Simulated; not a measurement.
Reactions of CH$_{7}$ClSi$_{2}$ (`C[SiH2][SiH2]Cl`).

Isolated molecules relaxed with PBE0-D4/def2-TZVP; ΔE leaves out vibrations. CCSD(T)/CBS adds triple-zeta CCSD(T) − MP2 to the extrapolated MP2 energy (def2 sets, frozen cores). This one scheme is used for every species. Functionals use def2-TZVPP. For Ge outer-core shells are correlated without core-valence functions, which leaves a few kJ/mol of doubt a bond. Scalar relativity is left out up to krypton. One conformer a species, not always the lowest.

```tsv
reaction	B2PLYP (kJ/mol)	r2SCAN-D4 (kJ/mol)	HF/CBS(def2) (kJ/mol)	CCSD(T)/CBS(def2) (kJ/mol)
`C[SiH2][SiH2]Cl` + `N[SiH3]` → `[SiH3]N[SiH2]Cl` + `C[SiH3]`	-78	-69	-90	-75
`C[SiH2][SiH2]Cl` + `CO[SiH](S)Cl` → `CO[SiH](Cl)SC` + `[SiH3][SiH2]Cl`	51	53	48	51
`C[SiH2][SiH2]Cl` + `CCCl` → `C[SiH2]CCCl` + `[SiH3]Cl`	8	13	4	7
`C[SiH2][SiH2]Cl` + `[SiH3][CH2][GeH2][PH2]` → `C[SiH2][GeH2][PH2]` + `[SiH3]C[SiH2]Cl`	-38	-39	-38	-36
`C[SiH2][SiH2]Cl` + `[NH2][AlH][SiH2]O` → `[NH2][AlH][SiH2][SiH2]Cl` + `C[SiH2]O`	-37	-40	-33	-39
`C[SiH2][SiH2]Cl` + `CCO` → `CCO[SiH2]Cl` + `C[SiH3]`	-115	-105	-132	-109
`C[SiH2][SiH2]Cl` + `C=N` → `C[SiH2][SiH2]C=N` + HCl	103	101	117	100
`C[SiH2][SiH2]Cl` + `BN(C)[SiH2][SiH3]` → `BN([SiH2][SiH3])[SiH2]Cl` + `C[SiH2]C`	-127	-124	-138	-129
`C[SiH2][SiH2]Cl` + `O[SiH2]CC[SiH3]` → `C[SiH2]C[SiH2]O` + `[SiH3]C[SiH2]Cl`	-79	-77	-86	-80
`C[SiH2][SiH2]Cl` + CH₃NH₂ → `CN[SiH2]Cl` + `C[SiH3]`	-73	-65	-84	-69
```

Largest T1 diagnostic: 0.013, for `BN(C)[SiH2][SiH3]`.

Wall times of runs on species here (2 to 15 atoms): PBE0-D4/def2-TZVPP single point (28 runs), 0.2 to 17 s each on 2 to 4 threads, plus one NVIDIA H100 GPU for 4 of the runs; PBE0-D4/def2-TZVP vibrational analysis (21 runs), 1.5 s to 7.8 min each on 2 to 4 threads, plus one NVIDIA H100 GPU for 2 of the runs. They ran on various AMD EPYC and Arm Neoverse processors (where recorded). Some hosts and some GPUs were shared with other jobs. The program was a development build.
